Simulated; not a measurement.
A set of 12 reactions (group exchange), with CCSD(T)/CBS values in kJ/mol:

| reaction | ΔE |
| --- | --- |
| `[F][In]([F])[O]CC(F)(F)F` + `CC` → `CCC(F)(F)F` + `C[O][In]([F])[F]` | 14.0 |
| `C=C(F)BO` + `[AlH3]` → `C=[C]([AlH2])BO` + H–F | -73.7 |
| `[SnH3][CH2][SnH3]` + `CCSCS` → `CC[S][SnH3]` + `SC[CH2][SnH3]` | -69.2 |
| `[CH3][Al]([CH3])[TeH]` + `C=C(N)CF` → `C=C(N)[TeH]` + `[CH3][Al]([CH3])[CH2]F` | 172.3 |
| `CO[Si](C#N)(C#N)C#N` + `C#N` → `N#C[Si](C#N)(C#N)C#N` + CH₃OH | 107.4 |
| `C=C(F)[SiH2]Cl` + `O[SiH](O)CCl` → `O[SiH](O)C[SiH2]Cl` + `C=C(F)Cl` | -38.7 |
| `[BH2][SnH2][OH]` + `BF` → `[BH2][SnH2][BH]F` + H₂O | 26.0 |
| `F[SiH](Cl)S[SiH2]Cl` + `CC` → `C[SiH](Cl)S[SiH2]Cl` + `CF` | 177.4 |
| `CO[SiH2]CF` + `BC` → `BC[SiH2]CF` + CH₃OH | 76.1 |
| `[CH3][Y]([CH3])[F]` + CH₄ → `[CH3][Y]([CH3])[CH3]` + H–F | 260.7 |
| `CC(C)C=O` + `C[NH][SnH3]` → `C[NH][SnH2][CH]=O` + `CCC` | 21.2 |
| `OP(O)[SeH]` + `FB[SiH3]` → `FB([SiH3])[SeH]` + `OPO` | -55.2 |

Isolated molecules relaxed with PBE0-D4/def2-TZVP; ΔE leaves out vibrations. CCSD(T)/CBS adds triple-zeta CCSD(T) − MP2 to the extrapolated MP2 energy (def2 sets, frozen cores). This one scheme is used for every species. Functionals use def2-TZVPP. B3LYP here is the variant with VWN-RPA as its local correlation; programs differ in this. def2 core potentials past Kr. For In, Se, Sn, Te, Y outer-core shells are correlated without core-valence functions, which leaves a few kJ/mol of doubt a bond. Scalar relativity is left out up to krypton. One conformer a species, not always the lowest. Close contacts that the SMILES don't draw, and that count in the energies: F···In 2.52 Å in `[F][In]([F])[O]CC(F)(F)F`.

Question: Give the mean, mean absolute and largest difference (level minus CCSD(T)/CBS, kJ/mol) for: r2SCAN-D4, PBE, PBE0, B3LYP, HF/def2-TZVPP, MP2/def2-TZVPP, SCS-MP2/def2-TZVPP, CCSD/def2-TZVPP, CCSD(T)/def2-TZVPP, MP2/def2-QZVPP, SCS-MP2/def2-QZVPP, HF/CBS(def2), MP2/CBS(def2), CCSD/CBS(def2). (Best estimate.)

Answer: the program gave:
```
             level  mean  mean absolute  largest
         r2SCAN-D4   1.8            4.9     19.6
               PBE  -3.1            8.8     23.2
              PBE0  -1.3            6.1     16.5
             B3LYP   3.2            7.7     26.6
     HF/def2-TZVPP  11.9           14.0     26.2
    MP2/def2-TZVPP  -1.0            4.2     -8.9
SCS-MP2/def2-TZVPP   1.3            3.6      9.9
   CCSD/def2-TZVPP   1.1            2.8      6.8
CCSD(T)/def2-TZVPP  -0.3            2.4     -5.5
    MP2/def2-QZVPP  -0.6            3.5    -11.6
SCS-MP2/def2-QZVPP   1.8            3.1     10.5
      HF/CBS(def2)  12.7           14.7     26.1
     MP2/CBS(def2)  -0.7            3.2    -13.4
    CCSD/CBS(def2)   1.4            1.9      3.0
```

The largest T1 diagnostic in the set is 0.017, for `C[O][In]([F])[F]` (customary mark 0.02).

CCSD(T)/CBS is a level of theory with its own doubt, and the functionals carry their triple-zeta basis error, so these figures describe this set and don't rank the functionals.

Wall times of runs on species here (2 to 13 atoms): PBE0-D4/def2-TZVPP single point (45 runs), 0.15 to 9.5 s each on 2 to 4 threads, plus one NVIDIA H100 GPU for 6 of the runs; r2SCAN-D4/def2-TZVPP single point (45 runs), 0.45 to 11 s each on 2 to 4 threads, plus one NVIDIA H100 GPU for 6 of the runs; CCSD(T)/def2-QZVPP single point (10 runs), 0.75 s to 4.8 min each on 2 threads, plus one NVIDIA H100 GPU for one of the runs; PBE0-D4/def2-TZVP relaxation (45 runs), 0.76 s to 4.6 min each on 2 to 4 threads, plus one NVIDIA H100 GPU for 7 of the runs; CCSD(T)/def2-TZVPP single point (45 runs), 0.25 s to 12 min each on 2 to 4 threads, plus one NVIDIA H100 GPU for 7 of the runs; PBE0-D4/def2-TZVP vibrational analysis (32 runs), 0.8 s to 6.9 min each on 2 to 4 threads, plus one NVIDIA H100 GPU for 4 of the runs. They ran on various AMD EPYC, Arm Neoverse and Intel Xeon processors (where recorded). Some hosts and some GPUs were shared with other jobs. The program was a development build.
